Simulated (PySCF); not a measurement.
Unrelated species, one level of theory. Computed with TDDFT B3LYP/def2-SVPD, vertical, gas phase, core orbitals frozen in the response in PySCF. Geometries: PBE0-D3(BJ)/def2-SVP; one conformer of each isolated species. Triplets are in the Tamm–Dancoff approximation. Relativistic effects are left out although some hold elements past zinc. Ions are computed without counter-ions or solvent.

**Question.** Rank by computed lowest singlet excitation energy, highest first.
A. `C(#[C-])/C=C\C(F)(F)F`
B. `C#C[P@@H](=[Se])c1ccccc1`
C. `C1CC1B(C1CC1)C1CC1`
D. `C=C[Si](Cl)(Cl)Cl`
E. `F[C@]12[C@@H](C2)C=C[C@H]1C=C`
F. `C=C[C@H]([SeH])CC`
G. `CS[SiH2]C(C)(C)C`
H. `C[C@@H]1CC[Se]C1`

**Answer.** D (6.27 eV), C (6.14 eV), E (5.66 eV), G (5.27 eV), F (4.64 eV), H (4.31 eV), B (3.79 eV), A (3.31 eV).

```tsv
SMILES	S1 (eV)	T1 (eV)	α (au)	LUMO (eV)	gap (eV)	S1 mainly
C=C[Si](Cl)(Cl)Cl	6.27	4.07	89.1	-1.74	6.66	H-2→L (96%)
C1CC1B(C1CC1)C1CC1	6.14	5.76	115.4	-0.42	7.30	H-1/H→L (≥96%)
C=C[C@@H]1C=C[C@@H]2C[C@]12F	5.66	–	91.0	-0.52	6.26	H→L (90%)
CS[SiH2]C(C)(C)C	5.27	4.98	113.1	-0.14	6.38	H→L (97%)
C=C[C@H]([SeH])CC	4.64	4.19	94.1	-0.67	5.61	H→L (77%)
C[C@@H]1CC[Se]C1	4.31	3.91	87.4	-0.19	5.49	H→L (96%)
C#C[P@@H](=[Se])c1ccccc1	3.79	3.65	148.7	-1.57	4.55	H-1→L (98%)
[C-]#C/C=C\C(F)(F)F	3.31	–	80.3	2.91	4.58	H-1→L (94%)
```

H and L stand for HOMO and LUMO; a dash means that no computed state gives the value. A slash joins orbitals within 0.01 eV of each other, whose weights are summed (≥ marks a lower bound).

- `C=C[Si](Cl)(Cl)Cl`: Löwdin shares by element: HOMO carbon 68%, chlorine 21% or more; LUMO carbon 65%, silicon 12%, chlorine 4% or more (atoms not listed hold the other 19%).
- `C1CC1B(C1CC1)C1CC1`: Löwdin shares by element: HOMO (one of a set within 0.03 eV) carbon 42% or more, boron 14% (atoms not listed hold the other 44%); LUMO boron 35%, carbon 22% or more (atoms not listed hold the other 43%).
- `C=C[C@@H]1C=C[C@@H]2C[C@]12F`: Löwdin shares by element: HOMO carbon 64% or more (atoms not listed hold the other 36%); LUMO carbon 68% or more (atoms not listed hold the other 32%).
- `CS[SiH2]C(C)(C)C`: Löwdin shares by element: HOMO sulfur 70%, carbon 10% or more, silicon 9%; LUMO sulfur 32%, silicon 17%, carbon 11% or more, hydrogen 6% or more (atoms not listed hold the other 33%).
- `C=C[C@H]([SeH])CC`: Löwdin shares by element: HOMO selenium 78%, carbon 9% or more, hydrogen 7% or more; LUMO carbon 55% or more, selenium 25% (atoms not listed hold the other 19%).
- `C[C@@H]1CC[Se]C1`: Löwdin shares by element: HOMO selenium 73%, carbon 19% or more; LUMO selenium 60%, carbon 17% or more (atoms not listed hold the other 23%).
- `C#C[P@@H](=[Se])c1ccccc1`: Löwdin shares by element: HOMO selenium 76%, phosphorus 16%; LUMO carbon 44% or more, phosphorus 10% (atoms not listed hold the other 46%).
- `[C-]#C/C=C\C(F)(F)F`: Löwdin shares by element: HOMO carbon 92% or more; LUMO carbon 81% or more (atoms not listed hold the other 19%).

Timing: 8 timed runs behind this (TDDFT B3LYP/def2-SVPD; inputs of 9 to 25 atoms) needed 31 s to 8 min of wall time each (median 99 s), on one thread of various AMD EPYC, Arm Neoverse and Intel Xeon processors (where recorded). Some hosts were shared, so the times are rough.
